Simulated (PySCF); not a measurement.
# Ions at one geometry of [Ra(HCN)]2+

PySCF 2.14.0, RKS PBE0, Ra CRENBL with ECP78, N def2-SVP, C def2-SVP, H def2-SVP; non-relativistic Hamiltonian with scalar-relativistic core potentials where named; density fitting; no spin-orbit coupling; singlets restricted, open shells unrestricted. The geometry is relaxed for charge +2, singlet, vacuum:

```xyz
4

Ra    0.0000    0.0000   -0.2833
N     0.0000    0.0000    2.4854
C     0.0000    0.0000    3.6382
H     0.0000    0.0000    4.7301
```

Energies count from the relaxed state; an electron taken off or put on is at rest in vacuum. Charges and spins are Mulliken's.

| state | energy (eV) | spin squared | charge on Ra1 (e) | spin on Ra1 (e) | dipole about the centre of mass (D) |
| --- | --- | --- | --- | --- | --- |
| charge +2, singlet, vacuum | 0.00 | 0.00 | 1.85 | 0.00 | 3.25 |
| charge +1, doublet, vacuum | -8.83 | 0.75 | 0.88 | 1.00 | 4.79 |

Problem. What does the state charge +3, doublet, vacuum give?

Solution. energy (eV) 22.48, spin squared 0.75, charge on Ra1 (e) 1.96, spin on Ra1 (e) 0.00, dipole about the centre of mass (D) 16.24.

With an electron taken off (doublet) the charges change, summed by element, by Ra +0.11 e, N +0.40 e, C +0.37 e, H +0.11 e. The vertical ionisation energy is 22.48 eV, against −ε(HOMO) = 19.40 eV of the relaxed state. The level lies 3.1 eV too high, as is usual for semilocal functionals and global hybrids, which keep a self-interaction error.

With an electron put on (doublet) the charges change, summed by element, by Ra -0.97 e, N +0.07 e, C -0.07 e, H -0.03 e. The vertical electron affinity is 8.83 eV, against −ε(LUMO) = 10.24 eV of the relaxed state.

Open shells may have lower solutions than those found.

Time and hardware: 4 timed runs behind this (inputs of 4 atoms) took 0.7 to 5.4 s of wall time each, on 2 threads of Arm Neoverse V2. The hosts were shared, so the times are rough.
